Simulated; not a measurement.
# Nudged elastic band run: AlFH$_{4}$OSi

Input:

```yaml
crystal:
  periodic: [false, false, false]
  atoms:
    - { symbol: Al, position_ang: [0.582244, 0.096764, -0.303268] }
    - { symbol: O, position_ang: [0.280429, -0.227572, 1.339531] }
    - { symbol: Si, position_ang: [-0.346997, -0.522838, 2.858507] }
    - { symbol: H, position_ang: [-1.428531, -1.561911, 2.785998] }
    - { symbol: H, position_ang: [0.740559, -1.019209, 3.765384] }
    - { symbol: H, position_ang: [-0.921453, 0.73897, 3.434642] }
    - { symbol: H, position_ang: [2.04081, 0.17687, -0.88033] }
    - { symbol: F, position_ang: [-0.71576, 0.338227, -1.336164] }
basis:
  gaussian: { orbitals: def2-SVP }
hamiltonian:
  xc: blyp
neb:
  order_check: false
  images: 7
  f_tol: 0.03
  max_iterations: 60
  final_atoms:
    - { symbol: Al, position_ang: [0.06425642, 0.3197368, -0.93459488] }
    - { symbol: O, position_ang: [0.91640731, -0.23762778, 0.93224379] }
    - { symbol: Si, position_ang: [-0.15500227, -0.42832235, 2.31321331] }
    - { symbol: H, position_ang: [-1.11330763, -1.54614132, 2.10218997] }
    - { symbol: H, position_ang: [0.8124076, -0.81496064, 3.39724806] }
    - { symbol: H, position_ang: [-0.79839607, 0.86174878, 2.67955018] }
    - { symbol: H, position_ang: [1.86644694, -0.40150883, 1.10229484] }
    - { symbol: F, position_ang: [-1.3615113, 0.26637635, 0.07215473] }
  initial_path:
    images:
      - { positions_ang: [[0.582244, 0.096764, -0.303268], [0.280429, -0.227572, 1.339531], [-0.346997, -0.522838, 2.858507], [-1.428531, -1.561911, 2.785998], [0.740559, -1.019209, 3.765384], [-0.921453, 0.73897, 3.434642], [2.04081, 0.17687, -0.88033], [-0.71576, 0.338227, -1.336164]] }
      - { positions_ang: [[0.43941053, 0.07335458, -0.22736132], [0.52903827, -0.17695552, 1.38568938], [-0.27315945, -0.49388342, 2.7643049], [-1.31874664, -1.47656261, 2.51780566], [0.65361767, -1.05310237, 3.73760968], [-0.86929479, 0.75970573, 3.30370683], [1.96946679, 0.12456441, -0.60269911], [-0.89903138, 0.2621802, -1.21475601]] }
      - { positions_ang: [[0.29657705, 0.04994517, -0.15145464], [0.77764754, -0.12633905, 1.43184776], [-0.1993219, -0.46492884, 2.6701028], [-1.20896227, -1.39121423, 2.24961332], [0.56667634, -1.08699575, 3.70983536], [-0.81713659, 0.78044146, 3.17277166], [1.89812359, 0.07225882, -0.32506823], [-1.08230276, 0.18613341, -1.09334802]] }
      - { positions_ang: [[0.15374358, 0.02653575, -0.07554795], [1.02625681, -0.07572257, 1.47800614], [-0.12548435, -0.43597425, 2.5759007], [-1.09917791, -1.30586584, 1.98142098], [0.47973501, -1.12088912, 3.68206103], [-0.76497838, 0.8011772, 3.04183648], [1.82678038, 0.01995323, -0.04743734], [-1.26557414, 0.11008661, -0.97194004]] }
      - { positions_ang: [[0.01091011, 0.00312633, 0.00035873], [1.27486608, -0.02510609, 1.52416452], [-0.0516468, -0.40701967, 2.4816986], [-0.98939355, -1.22051746, 1.71322864], [0.39279368, -1.1547825, 3.65428671], [-0.71282018, 0.82191293, 2.91090131], [1.75543718, -0.03235235, 0.23019354], [-1.44884552, 0.03403981, -0.85053205]] }
      - { positions_ang: [[0.02424669, 0.08227895, -0.23337967], [1.18525139, -0.07823652, 1.37618433], [-0.07748567, -0.41234534, 2.43957728], [-1.02037207, -1.30192342, 1.81046897], [0.49769716, -1.06982703, 3.59002705], [-0.73421415, 0.83187189, 2.85306353], [1.78318962, -0.12464147, 0.44821887], [-1.42701196, 0.09212395, -0.61986035]] }
      - { positions_ang: [[0.03758326, 0.16143157, -0.46711808], [1.0956367, -0.13136694, 1.22820415], [-0.10332454, -0.41767101, 2.39745596], [-1.05135059, -1.38332939, 1.9077093], [0.60260064, -0.98487157, 3.52576739], [-0.75560812, 0.84183086, 2.79522575], [1.81094206, -0.21693059, 0.66624419], [-1.40517841, 0.15020808, -0.38918866]] }
      - { positions_ang: [[0.05091984, 0.24058418, -0.70085648], [1.006022, -0.18449736, 1.08022397], [-0.12916341, -0.42299668, 2.35533464], [-1.08232911, -1.46473536, 2.00494964], [0.70750412, -0.89991611, 3.46150772], [-0.77700209, 0.85178982, 2.73738796], [1.8386945, -0.30921971, 0.88426952], [-1.38334485, 0.20829222, -0.15851696]] }
      - { positions_ang: [[0.06425642, 0.3197368, -0.93459488], [0.91640731, -0.23762778, 0.93224379], [-0.15500227, -0.42832235, 2.31321331], [-1.11330763, -1.54614132, 2.10218997], [0.8124076, -0.81496064, 3.39724806], [-0.79839607, 0.86174878, 2.67955018], [1.86644694, -0.40150883, 1.10229484], [-1.3615113, 0.26637635, 0.07215473]] }
```

Command:

```bash
$ dft run input.yaml --threads 2 --pin off --max-ram 3072MiB --backend cpu --events-out ev --progress --plain --runs-dir out
```

Output, in part (warnings, iteration lines, the closing report on the highest movable image, with atoms numbered from 0):

```
NEB end point (image 0): max|allowed force component| = 1.309e-2 eV/Å (the criterion of neb.relax_end_points is 1.000e-2)
NEB end point (image 8): max|allowed force component| = 1.848e-2 eV/Å (the criterion of neb.relax_end_points is 1.000e-2)
NEB iter   1: max|band force component| = 1.315e1 eV/Å  barrier→ = 4.5625 eV  barrier← = 2.9441 eV  Δτ_max = 0.1987 Å  (238 SCF iters)
NEB iter   2: max|band force component| = 6.353e0 eV/Å  barrier→ = 3.7414 eV  barrier← = 2.1230 eV  Δτ_max = 0.2000 Å  (216 SCF iters)
NEB iter   3: max|band force component| = 2.165e0 eV/Å  barrier→ = 3.0681 eV  barrier← = 1.4497 eV  Δτ_max = 0.1999 Å  (220 SCF iters)
NEB iter   4: max|band force component| = 7.395e-1 eV/Å  barrier→ = 2.8147 eV  barrier← = 1.1963 eV  Δτ_max = 0.2000 Å  (220 SCF iters)
NEB iter   5: max|band force component| = 7.212e-1 eV/Å  barrier→ = 2.8912 eV  barrier← = 1.2728 eV  Δτ_max = 0.2000 Å  (206 SCF iters)
NEB iter   6: max|band force component| = 8.334e-1 eV/Å  barrier→ = 2.8747 eV  barrier← = 1.2563 eV  Δτ_max = 0.1013 Å  (216 SCF iters)
NEB iter   7: max|band force component| = 5.437e-1 eV/Å  barrier→ = 2.8810 eV  barrier← = 1.2626 eV  Δτ_max = 0.1003 Å  (198 SCF iters)
NEB iter   8: max|band force component| = 1.054e0 eV/Å  barrier→ = 2.8750 eV  barrier← = 1.2566 eV  CI = image 5  Δτ_max = 0.0998 Å  (197 SCF iters)
NEB iter   9: max|band force component| = 6.256e-1 eV/Å  barrier→ = 2.8991 eV  barrier← = 1.2807 eV  CI = image 5  Δτ_max = 0.1980 Å  (197 SCF iters)
NEB iter  10: max|band force component| = 3.272e-1 eV/Å  barrier→ = 2.8300 eV  barrier← = 1.2116 eV  CI = image 5  Δτ_max = 0.1960 Å  (200 SCF iters)
NEB iter  11: max|band force component| = 6.629e-1 eV/Å  barrier→ = 2.7952 eV  barrier← = 1.1768 eV  CI = image 5  Δτ_max = 0.0999 Å  (208 SCF iters)
NEB iter  12: max|band force component| = 3.935e-1 eV/Å  barrier→ = 2.7846 eV  barrier← = 1.1662 eV  CI = image 5  Δτ_max = 0.0998 Å  (193 SCF iters)
NEB iter  13: max|band force component| = 3.292e-1 eV/Å  barrier→ = 2.7746 eV  barrier← = 1.1562 eV  CI = image 5  Δτ_max = 0.1013 Å  (193 SCF iters)
NEB iter  14: max|band force component| = 2.696e-1 eV/Å  barrier→ = 2.7661 eV  barrier← = 1.1477 eV  CI = image 5  Δτ_max = 0.1006 Å  (195 SCF iters)
NEB iter  15: max|band force component| = 2.013e-1 eV/Å  barrier→ = 2.7592 eV  barrier← = 1.1408 eV  CI = image 5  Δτ_max = 0.1001 Å  (194 SCF iters)
NEB iter  16: max|band force component| = 2.495e-1 eV/Å  barrier→ = 2.7554 eV  barrier← = 1.1370 eV  CI = image 5  Δτ_max = 0.0502 Å  (194 SCF iters)
NEB iter  17: max|band force component| = 2.710e-1 eV/Å  barrier→ = 2.7532 eV  barrier← = 1.1348 eV  CI = image 5  Δτ_max = 0.0251 Å  (195 SCF iters)
NEB iter  18: max|band force component| = 2.011e-1 eV/Å  barrier→ = 2.7517 eV  barrier← = 1.1333 eV  CI = image 5  Δτ_max = 0.0250 Å  (197 SCF iters)
NEB iter  19: max|band force component| = 1.187e-1 eV/Å  barrier→ = 2.7505 eV  barrier← = 1.1321 eV  CI = image 5  Δτ_max = 0.0250 Å  (196 SCF iters)
NEB iter  20: max|band force component| = 8.501e-2 eV/Å  barrier→ = 2.7496 eV  barrier← = 1.1312 eV  CI = image 5  Δτ_max = 0.0500 Å  (189 SCF iters)
NEB iter  21: max|band force component| = 8.707e-2 eV/Å  barrier→ = 2.7489 eV  barrier← = 1.1305 eV  CI = image 5  Δτ_max = 0.0250 Å  (188 SCF iters)
NEB iter  22: max|band force component| = 8.982e-2 eV/Å  barrier→ = 2.7483 eV  barrier← = 1.1299 eV  CI = image 5  Δτ_max = 0.0125 Å  (194 SCF iters)
NEB iter  23: max|band force component| = 7.253e-2 eV/Å  barrier→ = 2.7479 eV  barrier← = 1.1295 eV  CI = image 5  Δτ_max = 0.0125 Å  (194 SCF iters)
NEB iter  24: max|band force component| = 6.251e-2 eV/Å  barrier→ = 2.7476 eV  barrier← = 1.1292 eV  CI = image 5  Δτ_max = 0.0125 Å  (196 SCF iters)
NEB iter  25: max|band force component| = 5.177e-2 eV/Å  barrier→ = 2.7473 eV  barrier← = 1.1290 eV  CI = image 5  Δτ_max = 0.0125 Å  (195 SCF iters)
NEB iter  26: max|band force component| = 7.014e-2 eV/Å  barrier→ = 2.7471 eV  barrier← = 1.1287 eV  CI = image 5  Δτ_max = 0.0063 Å  (194 SCF iters)
NEB iter  27: max|band force component| = 5.200e-2 eV/Å  barrier→ = 2.7470 eV  barrier← = 1.1286 eV  CI = image 5  Δτ_max = 0.0063 Å  (188 SCF iters)
NEB iter  28: max|band force component| = 3.888e-2 eV/Å  barrier→ = 2.7470 eV  barrier← = 1.1286 eV  CI = image 5  Δτ_max = 0.0063 Å  (189 SCF iters)
NEB iter  29: max|band force component| = 3.558e-2 eV/Å  barrier→ = 2.7469 eV  barrier← = 1.1285 eV  CI = image 5  Δτ_max = 0.0063 Å  (189 SCF iters)
NEB iter  30: max|band force component| = 3.625e-2 eV/Å  barrier→ = 2.7468 eV  barrier← = 1.1284 eV  CI = image 5  Δτ_max = 0.0063 Å  (189 SCF iters)
NEB iter  31: max|band force component| = 3.739e-2 eV/Å  barrier→ = 2.7468 eV  barrier← = 1.1284 eV  CI = image 5  Δτ_max = 0.0063 Å  (187 SCF iters)
NEB iter  32: max|band force component| = 3.352e-2 eV/Å  barrier→ = 2.7467 eV  barrier← = 1.1283 eV  CI = image 5  Δτ_max = 0.0063 Å  (190 SCF iters)
NEB iter  33: max|band force component| = 3.324e-2 eV/Å  barrier→ = 2.7467 eV  barrier← = 1.1283 eV  CI = image 5  Δτ_max = 0.0125 Å  (188 SCF iters)
NEB iter  34: max|band force component| = 3.644e-2 eV/Å  barrier→ = 2.7467 eV  barrier← = 1.1283 eV  CI = image 5  Δτ_max = 0.0063 Å  (193 SCF iters)
NEB iter  35: max|band force component| = 2.256e-2 eV/Å  barrier→ = 2.7466 eV  barrier← = 1.1282 eV  CI = image 5  Δτ_max = 0.0000 Å  (369 SCF iters)
Total energy: -19295.91904787 eV, -709.1119457657 hartree
Atom 0 at     0.392758     0.199109    -0.742932 Å, force     0.001631     0.001172    -0.000519 eV/Å
Atom 1 at     0.282652    -0.304661     1.057112 Å, force    -0.001081    -0.001317     0.001493 eV/Å
Atom 2 at    -0.139946    -0.534380     2.710837 Å, force    -0.001440     0.003455    -0.001152 eV/Å
Atom 3 at    -0.611940    -1.940713     2.916520 Å, force     0.002740    -0.000446     0.000635 eV/Å
Atom 4 at     1.066187    -0.281301     3.561146 Å, force     0.000370    -0.001443    -0.000083 eV/Å
Atom 5 at    -1.229927     0.430998     3.060314 Å, force    -0.000874    -0.000280    -0.000345 eV/Å
Atom 6 at     1.257953    -0.857001     0.319948 Å, force    -0.001334    -0.001382    -0.000190 eV/Å
Atom 7 at    -0.786435     1.307249    -1.218643 Å, force    -0.000011     0.000241     0.000161 eV/Å
Dipole moment:     0.098454    -0.202529     0.365323 e Å
```

The forces met the threshold. Neighbouring images differ by up to 1.6 eV, so the band resolves the path poorly. A vibrational analysis at the climbing image gives one clearly imaginary mode, 1316i cm⁻¹: a first-order saddle point. The orbitals stay closed-shell, which can raise the energy where a bond breaks towards radicals; this wasn't checked here.

Final band (atoms are numbered from 1 in the order of the input):

```
image  path coordinate (Å)  energy (eV)  Al1–H7 (Å)  O2–H7 (Å)
    0                 0.00         0.00        1.57       2.86
    1                 0.71         0.00        1.57       2.86
    2                 1.43         0.00        1.57       2.86
    3                 2.14         0.09        1.56       2.71
    4                 2.85         1.17        1.57       2.09
    5                 3.57         2.75        1.73       1.34
    6                 4.64         1.78        2.58       0.98
    7                 5.71         1.70        2.74       0.98
    8                 6.78         1.62        2.81       0.98
```

Time of the run: 4.4 min on 2 threads of Arm Neoverse V2, on a shared host, peak memory 0.12 GiB.
